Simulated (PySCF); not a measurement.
**Computed structure and properties of Ra(mal)2**

System: Ra(mal)2 (singlet); start: template (D2d). Method: PySCF 2.14.0, RKS r2SCAN, Ra CRENBL with ECP78, O def2-SVP, C def2-SVP, H def2-SVP; non-relativistic Hamiltonian with scalar-relativistic core potentials where named; density fitting; no spin-orbit coupling.

Input of the relaxation:

```python
mol = gto.M(atom='''
Ra     0.00000    -0.00000     0.00000
O      0.98990     0.98990     2.45950
O     -0.98990    -0.98990     2.45950
C      0.87680     0.87680     3.71950
C     -0.87680    -0.87680     3.71950
C     -0.00000    -0.00000     4.37950
H      1.53440     1.53440     4.31950
H     -1.53440    -1.53440     4.31950
H     -0.00000    -0.00000     5.45950
O      0.98990    -0.98990    -2.45950
O     -0.98990     0.98990    -2.45950
C      0.87680    -0.87680    -3.71950
C     -0.87680     0.87680    -3.71950
C      0.00000     0.00000    -4.37950
H      1.53440    -1.53440    -4.31950
H     -1.53440     1.53440    -4.31950
H      0.00000     0.00000    -5.45950''',
    basis={'Ra': 'CRENBL', 'O': 'def2-SVP', 'C': 'def2-SVP', 'H': 'def2-SVP'},
    ecp={'Ra': 'CRENBL'},
    charge=0, spin=0)
mf = dft.RKS(mol, xc='R2SCAN')
mf.grids.atom_grid = (50, 194)
mf = mf.density_fit()  # fitting sets: Ra AutoAux, O def2-universal-JKFIT, C def2-universal-JKFIT, H def2-universal-JKFIT
mf.conv_tol = 1e-08; mf.max_cycle = 55
mf.kernel(dm0)  # dm0: converged density of the start geometry
# quasi-Newton relaxation in Cartesian coordinates to a largest gradient under 0.00045 Eh/bohr, steps kept in the point group
```

Run from Python with OMP_NUM_THREADS=4; the lines above give its settings. Where DIIS fails, smearing, a level shift and second-order steps follow.
It took 96 s on 4 threads of Arm Neoverse V2 (shared host), from the converged density of the start.

Course of the relaxation:

```tsv
step	energy above end (eV)	largest force component within the symmetry (eV/Å)
0	0.5366	1.323
1	0.3544	0.364
2	0.2008	0.281
3	0.0822	0.453
4	0.0165	0.112
5	0.0043	0.048
6	0.0022	0.036
7	0.0008	0.041
8	0.0002	0.014
9	0.0000	0.002
```

Relaxed geometry (D2d):

```xyz
17

Ra    0.0000    0.0000    0.0000
O     1.0454    1.0454    2.2256
O    -1.0454   -1.0454    2.2256
C     0.8855    0.8855    3.4657
C    -0.8855   -0.8855    3.4657
C     0.0000    0.0000    4.1128
H     1.5126    1.5126    4.1440
H    -1.5126   -1.5126    4.1440
H     0.0000    0.0000    5.2065
O     1.0454   -1.0454   -2.2256
O    -1.0454    1.0454   -2.2256
C     0.8855   -0.8855   -3.4657
C    -0.8855    0.8855   -3.4657
C     0.0000    0.0000   -4.1128
H     1.5126   -1.5126   -4.1440
H    -1.5126    1.5126   -4.1440
H     0.0000    0.0000   -5.2065
```

```csv
contact,Å
Ra1–O2 (mal),2.672
Ra1–O10 (mal),2.672
```

On the finer grid (75, 302):

The HOMO is -5.42 eV, the LUMO is -1.80 eV and the dipole about the centre of mass is 0.00 D. The set of Mulliken populations of Ra1 outside the core potential is s 2.09, p 6.16, d 0.43. The D3(BJ) dispersion energy (not in the energies) is -0.120 eV.

```json
{"atom": "Ra1", "Mulliken (e)": "1.32", "Löwdin (e)": "0.97", "spin (e)": "0.00"}
{"atom": "O2", "Mulliken (e)": "-0.45", "Löwdin (e)": "-0.28", "spin (e)": "0.00"}
{"atom": "O3", "Mulliken (e)": "-0.45", "Löwdin (e)": "-0.28", "spin (e)": "0.00"}
{"atom": "C4", "Mulliken (e)": "0.22", "Löwdin (e)": "0.12", "spin (e)": "0.00"}
{"atom": "C5", "Mulliken (e)": "0.22", "Löwdin (e)": "0.12", "spin (e)": "0.00"}
{"atom": "C6", "Mulliken (e)": "-0.22", "Löwdin (e)": "-0.22", "spin (e)": "0.00"}
{"atom": "H7", "Mulliken (e)": "0.01", "Löwdin (e)": "0.01", "spin (e)": "0.00"}
{"atom": "H8", "Mulliken (e)": "0.01", "Löwdin (e)": "0.01", "spin (e)": "0.00"}
{"atom": "H9", "Mulliken (e)": "0.02", "Löwdin (e)": "0.03", "spin (e)": "0.00"}
{"atom": "O10", "Mulliken (e)": "-0.45", "Löwdin (e)": "-0.28", "spin (e)": "0.00"}
{"atom": "O11", "Mulliken (e)": "-0.45", "Löwdin (e)": "-0.28", "spin (e)": "0.00"}
{"atom": "C12", "Mulliken (e)": "0.22", "Löwdin (e)": "0.12", "spin (e)": "0.00"}
{"atom": "C13", "Mulliken (e)": "0.22", "Löwdin (e)": "0.12", "spin (e)": "0.00"}
{"atom": "C14", "Mulliken (e)": "-0.22", "Löwdin (e)": "-0.22", "spin (e)": "0.00"}
{"atom": "H15", "Mulliken (e)": "0.01", "Löwdin (e)": "0.01", "spin (e)": "0.00"}
{"atom": "H16", "Mulliken (e)": "0.01", "Löwdin (e)": "0.01", "spin (e)": "0.00"}
{"atom": "H17", "Mulliken (e)": "0.02", "Löwdin (e)": "0.03", "spin (e)": "0.00"}
```

No frequency check is given for this geometry.

Taking off one mal (charge -1, singlet; the rest: singlet) in vacuum, both parts rigid, costs 7.13 eV; the small basis without counterpoise inflates it. Most of it is the attraction of opposite charges; other ways to part are cheaper, and one spin state was tried for the rest.

Rigid scan of mal along the line from its metal:

distance to the donors' midpoint (Å), energy (eV) and a bar:
```
     1.93      0.355 ####
     2.03      0.116 #
     2.13      0.012 
     2.23      0.000 
     2.33      0.060 #
     2.43      0.172 ##
     2.63      0.494 ######
     2.93      1.082 ############
     3.33      1.848 #####################
     3.83      2.628 ##############################
```

One start shape was tried, so this needn't be the lowest isomer.
